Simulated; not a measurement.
Relaxed structures of C₂H₆BN, closed shell (PBE0-D4/def2-TZVP; forces vanish, vibrations not checked; lower isomers may exist, and structures with a doubtful reference or unclear bonds are left out; Å). Program: an electronic-structure code. Basis: def2-TZVPP. Cores are frozen in the correlated methods.

Problem. Rank them by CCSD(T) energy, lowest first, and give each one's height above the lowest. Links in brackets join atoms within 1.22 times the sum of their covalent radii (1.1 for two metals). (Judge from chemistry; the value comes from the calculation.)
A.
a complex of BNH₂ ([BH][NH]) + C₂H₄ (C=C)
```
10
angstrom
C -0.4878 1.7315 -0.3980
C 0.8230 1.5878 -0.2839
B -0.2485 -1.9177 -0.0966
N -0.3431 -1.7608 1.1230
H -0.9251 2.5532 -0.9553
H -1.1735 1.0301 0.0652
H 1.2525 0.7643 0.2764
H -0.1590 -2.0671 -1.2549
H 1.5153 2.2857 -0.7428
H -0.4200 -1.6457 2.1049
```
B.
C₂H₆BN ([CH2][BH][CH][NH2])
```
10
angstrom
C 0.6057 -1.6350 0.7211
C -0.0969 0.6715 0.1218
B 0.0503 -0.7760 -0.3105
N -0.5720 1.6542 -0.6173
H -0.8740 1.4612 -1.5596
H -0.6522 2.6021 -0.2894
H 0.2007 0.9854 1.1224
H -0.2862 -1.0976 -1.4230
H 0.7912 -2.7014 0.6143
H 0.8819 -1.2518 1.7029
```
C.
C₂H₆BN ([CH2][CH][BH][NH2])
```
10
angstrom
C -0.5858 1.6568 -0.6522
C -0.0875 0.7538 0.1928
B 0.0837 -0.7368 -0.1982
N 0.6041 -1.6662 0.6992
H -0.8913 1.3719 -1.6553
H -0.7108 2.7035 -0.3895
H 0.2010 1.1025 1.1861
H -0.2327 -1.1189 -1.2914
H 0.7264 -2.6379 0.4749
H 0.8930 -1.4287 1.6336
```

Solution. By the calculation: C (0.000 eV), A (1.563 eV), B (2.167 eV). Heights count from the lowest.

The T1 diagnostic stays at or below 0.019. The restricted Hartree–Fock reference is unstable towards an unrestricted one at one or more of these structures.

For scale, one of the runs: CCSD(T)/def2-TZVPP, 208 basis functions, launched by `dft run in.yaml --threads 2 --pin off --events-out ev --progress --plain --max-ram 4352MiB`. Hardware: 2 CPU threads of an Intel Xeon Platinum 8375C, shared host. Wall time 72 s; peak host memory 2.9 GiB.
